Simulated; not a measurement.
Isomers of C₃H₅FGe, relaxed with PBE0-D4/def2-TZVP; electronic energies, one conformer each and not always the lowest. Functionals use def2-TZVPP; CBS adds triple-zeta CCSD(T) − MP2 to the MP2 limit of def2-TZVPP and def2-QZVPP.

Outer-core shells of Ge are correlated without core-valence functions. Scalar relativity is left out up to krypton. Spin–orbit coupling is left out.

Task: Order them by energy at frozen-core CCSD(T)/CBS, lowest first. (An estimate is asked.)
A. `FC1=C[CH]1[GeH3]`
B. `[F][GeH2][C]1=CC1`
C. `FC1=[CH][GeH2][CH2]1`
D. `[CH3][GeH2][C]#CF`
E. `FC#C[CH2][GeH3]`
F. `F[CH]1C=[CH][GeH2]1`
G. `C#[C][GeH]([CH3])[F]`

Result: G (0.0 kJ/mol), C (103.4 kJ/mol), B (126.5 kJ/mol), F (145.3 kJ/mol), D (204.4 kJ/mol), E (259.8 kJ/mol), A (311.1 kJ/mol).

Task: How do MP2/CBS(def2), B2PLYP, HF/CBS(def2), B3LYP-D4 place them (kJ/mol, against `C#[C][GeH]([CH3])[F]`)? (Best estimate.)

Result: The calculation gave: 
```
                isomer  MP2/CBS(def2)  B2PLYP  HF/CBS(def2)  B3LYP-D4
   `[F][GeH2][C]1=CC1`          127.6   126.4         133.9     117.7
`FC1=[CH][GeH2][CH2]1`          112.5   111.0         133.1      98.8
    `FC1=C[CH]1[GeH3]`          320.5   311.4         336.9     294.8
     `FC#C[CH2][GeH3]`          268.7   254.7         265.9     241.2
 `F[CH]1C=[CH][GeH2]1`          158.9   153.7         172.7     139.3
   `[CH3][GeH2][C]#CF`          211.5   199.9         209.8     193.0
```

B3LYP here is the variant with VWN-RPA as its local correlation; programs differ in this.

Wall times of runs on species here (10 atoms): PBE0-D4/def2-TZVPP single point (7 runs), 1.6 to 4.8 s each; PBE0-D4/def2-TZVP relaxation (7 runs), 13 s to 2.1 min each; MP2/def2-QZVPP single point (7 runs), 13 to 39 s each; CCSD(T)/def2-TZVPP single point (7 runs), 46 s to 5.5 min each. They ran on 4 threads of various Arm Neoverse and Intel Xeon processors. The hosts were shared with other jobs. The program was a development build.
